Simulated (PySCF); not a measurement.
## Assigning NMR signals

Molfile (atoms numbered from 1):
```
C5H7N3Si
     RDKit          3D

 16 16  0  0  0  0  0  0  0  0999 V2000
    3.5489   -0.5532   -0.0376 C   0  0  0  0  0  0  0  0  0  0  0  0
    2.3708   -0.7632    0.0628 C   0  0  0  0  0  0  0  0  0  0  0  0
    0.9969   -1.0233    0.1817 C   0  0  0  0  0  0  0  0  0  0  0  0
    0.4581   -2.2050    0.2933 N   0  0  0  0  0  0  0  0  0  0  0  0
   -0.8700   -2.0411    0.3870 N   0  0  0  0  0  0  0  0  0  0  0  0
   -1.1305   -0.7699    0.3324 C   0  0  0  0  0  0  0  0  0  0  0  0
   -2.4786   -0.1671    0.4100 C   0  0  0  0  0  0  0  0  0  0  0  0
    0.0257   -0.0374    0.1974 N   0  0  0  0  0  0  0  0  0  0  0  0
    0.2096    1.7014    0.0860 Si  0  0  0  0  0  4  0  0  0  0  0  0
    4.5796   -0.3809   -0.1284 H   0  0  0  0  0  0  0  0  0  0  0  0
   -2.6974    0.3979   -0.4951 H   0  0  0  0  0  0  0  0  0  0  0  0
   -2.5434    0.5085    1.2622 H   0  0  0  0  0  0  0  0  0  0  0  0
   -3.2091   -0.9628    0.5241 H   0  0  0  0  0  0  0  0  0  0  0  0
   -0.2405    2.2413    1.3684 H   0  0  0  0  0  0  0  0  0  0  0  0
    1.6225    1.9368   -0.1708 H   0  0  0  0  0  0  0  0  0  0  0  0
   -0.6504    2.1270   -1.0173 H   0  0  0  0  0  0  0  0  0  0  0  0
  1  2  3  0
  2  3  1  0
  3  4  2  0
  4  5  1  0
  5  6  2  0
  6  7  1  0
  6  8  1  0
  8  9  1  0
  8  3  1  0
  1 10  1  0
  7 11  1  0
  7 12  1  0
  7 13  1  0
  9 14  1  0
  9 15  1  0
  9 16  1  0
M  END
```

Calculated, not measured (PySCF): GFN2-xTB structure, shieldings: GIAO PBE0/pcSseg-1. Single conformer, relativity neglected, equivalent nuclei averaged, isolated molecule.

Scale: TMS for 13C (σref 186.93), 1H (σref 31.72) (reference shieldings calculated alike).

(1) Assign these signals to the numbered atoms. 13C{1H} NMR (computed): δ 156.6 (C), 146.2 (C), 94.9 (CH), 78.4 (C), 14.1 (CH3).

(2) Assign these signals to the numbered atoms. 1H NMR (400 MHz, computed): δ 5.09 (s, 3H), 3.20 (s, 1H), 2.66 (s, 3H).

## Answers

(1) 
156.6 → C6, substituted aromatic carbon next to a ring nitrogen
146.2 → C3, substituted aromatic carbon next to a ring nitrogen
94.9 → C1, terminal alkyne carbon: sp carbons lie upfield of alkene carbons because the cylindrical π system leaves one tensor component strongly shielded
78.4 → C2, alkyne carbon: the triple bond shields along its axis, which puts it between sp3 and sp2 carbons
14.1 → C7, methyl carbon on an aromatic ring: saturated and bonded to C and H only

(2) 
5.09 → H14/H15/H16, hydrogen on a silicon bonded to N
3.20 → H10, hydrogen on a terminal alkyne carbon: it lies on the axis of the triple bond, in its shielding cone
2.66 → H11/H12/H13, hydrogen on a methyl carbon on an aromatic ring: benzylic-type position, deshielded by the ring

Shifts are as computed. Against solution values, carbons near 30 ppm lie about +3 ppm off and those near 130 ppm about +5 ppm. Of 1211 compounds with measured shifts, 218 miss one by over three times the rms of a fit or turn the order of signals round; such compounds aren't used in these exercises. No couplings were computed; multiplicities are counted from neighbouring protons, with m where these are inequivalent, close in shift, in a saturated or five-membered ring or joined by F or P, and br s for small geminal =CH2 splittings.

Cost: the PBE0/pcSseg-1 NMR shielding run behind this (16 atoms in its input) needed 83 s (wall time) on one thread (processor not recorded).
